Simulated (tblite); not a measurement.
Compound: C₄H₉GeNO₂.
Atom-mapped SMILES: `[H]/[N:4]=[CH:3]\[C:2](=[CH2:1])[O:5][GeH2:6][O:7][CH3:8]` (hydrogens: H9, H10 on C1; H11 on C3; H12 on N4; H13, H14 on Ge6; H15, H16, H17 on C8)

Computed with GFN2-xTB (tblite), gas phase: L-BFGS steps from a force-field or distance-geometry start until the largest atomic force falls under 0.01 eV/Å.

Step 0: E = -709.8799 eV
```
atom  x, y, z in Å  |  force x, y, z in eV/Å
C1     -1.4981    0.9557    0.7118   -0.383   0.185  -0.191
C2     -1.3597    0.0544   -0.2690    0.959  -0.178   1.316
C3     -2.2119    0.1235   -1.4491    0.991  -2.536  -1.982
N4     -2.1163   -0.7138   -2.4338   -0.340   0.892   0.832
O5     -0.4020   -0.9810   -0.1799   -0.635   0.789  -0.205
Ge6     0.7927   -1.2236    1.1611   -0.474  -0.308   0.797
O7      1.8530    0.2323    1.3134   -0.580  -0.763  -0.019
C8      2.5507    0.3888    0.1102    0.404   0.546  -0.763
H9     -2.2458    1.7383    0.6304    0.199  -0.212  -0.013
H10    -0.9095    0.9473    1.6138    0.101  -0.066  -0.022
H11    -2.9696    0.9074   -1.5295    0.387  -0.313   0.103
H12    -1.4234   -1.5033   -2.4198   -0.593   1.193   0.603
H13     0.0285   -1.4437    2.5038    0.268   0.281  -0.461
H14     1.6695   -2.4733    0.8621   -0.434   0.534  -0.291
H15     1.8397    0.5830   -0.7343    0.628  -0.237   0.377
H16     3.2071    1.2687    0.2029   -0.180  -0.223   0.046
H17     3.1882   -0.4958   -0.1040   -0.320   0.416  -0.127
```

Step 1: E = -710.0498 eV
```
atom  x, y, z in Å  |  force x, y, z in eV/Å
C1     -1.5036    0.9584    0.7091   -0.047   0.145   0.255
C2     -1.3460    0.0518   -0.2502    0.247  -0.181   0.205
C3     -2.1977    0.0873   -1.4774    0.288   0.784   1.445
N4     -2.1211   -0.7011   -2.4219    0.045  -1.503  -1.828
O5     -0.4111   -0.9698   -0.1828   -0.103   0.331   0.067
Ge6     0.7859   -1.2280    1.1725   -0.374  -0.206   0.501
O7      1.8447    0.2214    1.3131   -0.330  -0.601  -0.308
C8      2.5565    0.3966    0.0993    0.074   0.098  -0.123
H9     -2.2429    1.7352    0.6302   -0.013  -0.020  -0.067
H10    -0.9081    0.9463    1.6135   -0.007  -0.015  -0.110
H11    -2.9641    0.9030   -1.5280    0.749  -0.716   0.103
H12    -1.4319   -1.4862   -2.4112   -0.480   0.919   0.418
H13     0.0323   -1.4396    2.4972    0.180   0.251  -0.298
H14     1.6633   -2.4656    0.8579   -0.421   0.470  -0.278
H15     1.8486    0.5797   -0.7289    0.394  -0.123   0.094
H16     3.2045    1.2656    0.2036   -0.008   0.046   0.092
H17     3.1836   -0.4899   -0.1058   -0.196   0.322  -0.167
```

Step 2: E = -710.1516 eV
```
atom  x, y, z in Å  |  force x, y, z in eV/Å
C1     -1.5068    0.9615    0.7112    0.122   0.009   0.315
C2     -1.3362    0.0482   -0.2386   -0.234   0.009  -0.305
C3     -2.1872    0.0807   -1.4714    0.212  -0.035   0.255
N4     -2.1228   -0.7152   -2.4408   -0.499   0.307  -0.269
O5     -0.4168   -0.9600   -0.1833    0.298  -0.072   0.232
Ge6     0.7777   -1.2328    1.1845   -0.229  -0.115   0.162
O7      1.8364    0.2083    1.3088   -0.177  -0.436  -0.389
C8      2.5602    0.4016    0.0925   -0.098  -0.153   0.285
H9     -2.2418    1.7335    0.6292   -0.143   0.110  -0.081
H10    -0.9075    0.9457    1.6119   -0.008   0.027  -0.045
H11    -2.9515    0.8913   -1.5260    0.685  -0.635   0.119
H12    -1.4423   -1.4659   -2.4016    0.218   0.014   0.293
H13     0.0365   -1.4344    2.4901    0.057   0.221  -0.082
H14     1.6547   -2.4558    0.8523   -0.404   0.388  -0.269
H15     1.8581    0.5764   -0.7251    0.167  -0.020  -0.164
H16     3.2032    1.2647    0.2051    0.081   0.201   0.142
H17     3.1789   -0.4828   -0.1089   -0.049   0.181  -0.198
```

Step 3: E = -710.2081 eV
```
atom  x, y, z in Å  |  force x, y, z in eV/Å
C1     -1.5066    0.9634    0.7176   -0.010  -0.163  -0.134
C2     -1.3346    0.0465   -0.2368   -0.219   0.158  -0.117
C3     -2.1768    0.0724   -1.4679    0.047  -0.089  -0.043
N4     -2.1335   -0.7138   -2.4523   -0.217   0.352   0.188
O5     -0.4148   -0.9557   -0.1796    0.368  -0.204   0.261
Ge6     0.7690   -1.2376    1.1942   -0.115  -0.038  -0.149
O7      1.8284    0.1930    1.2997   -0.122  -0.276  -0.230
C8      2.5608    0.4019    0.0934   -0.108  -0.074   0.279
H9     -2.2436    1.7345    0.6273   -0.103   0.081  -0.048
H10    -0.9072    0.9458    1.6103    0.082   0.040   0.122
H11    -2.9325    0.8738   -1.5226    0.434  -0.334   0.152
H12    -1.4438   -1.4546   -2.3908    0.214  -0.117   0.127
H13     0.0399   -1.4275    2.4847   -0.061   0.194   0.137
H14     1.6427   -2.4433    0.8442   -0.363   0.271  -0.267
H15     1.8665    0.5742   -0.7258    0.063   0.041  -0.257
H16     3.2038    1.2676    0.2085    0.014   0.138   0.183
H17     3.1753   -0.4755   -0.1141    0.096   0.021  -0.204
```

Question: Estimate the geometry and energy of step 4. (The exact step hangs on the optimiser's Hessian estimate; all steps are aligned on step 3, rigid shifts and turns removed.)

Answer: E = -710.2441 eV, largest force 0.505 eV/Å
```
atom  x, y, z in Å  |  force x, y, z in eV/Å
C1     -1.5081    0.9612    0.7176   -0.076   0.101   0.080
C2     -1.3357    0.0484   -0.2345    0.107  -0.275  -0.224
C3     -2.1672    0.0645   -1.4646    0.031  -0.187  -0.179
N4     -2.1441   -0.7102   -2.4602    0.192   0.114   0.453
O5     -0.4067   -0.9553   -0.1714    0.152  -0.083   0.199
Ge6     0.7592   -1.2425    1.1992   -0.075   0.029  -0.318
O7      1.8187    0.1743    1.2883   -0.063  -0.073  -0.006
C8      2.5596    0.4021    0.0984   -0.062  -0.010   0.037
H9     -2.2465    1.7363    0.6248   -0.012  -0.015  -0.023
H10    -0.9047    0.9466    1.6122    0.001   0.042   0.019
H11    -2.9084    0.8532   -1.5165    0.002   0.150   0.163
H12    -1.4431   -1.4449   -2.3793    0.087  -0.121  -0.051
H13     0.0414   -1.4175    2.4832   -0.134   0.173   0.285
H14     1.6249   -2.4271    0.8317   -0.279   0.088  -0.279
H15     1.8754    0.5731   -0.7313    0.043   0.084  -0.219
H16     3.2039    1.2721    0.2153   -0.089   0.028   0.227
H17     3.1744   -0.4692   -0.1228    0.174  -0.045  -0.165
```

The energy changes by -0.0360 eV. The first-order estimate −F·Δx gives -0.0610 eV and the mean of the old and new forces, exact on a quadratic surface, -0.0357 eV. The step makes an angle of 42° with the force vector and moves no atom by more than 0.032 Å.

What follows is the cost of the whole relaxation. On Arm Neoverse V1, one thread, shared host with 32 logical CPUs at a one-minute load of 21, this took 0.43 s wall.
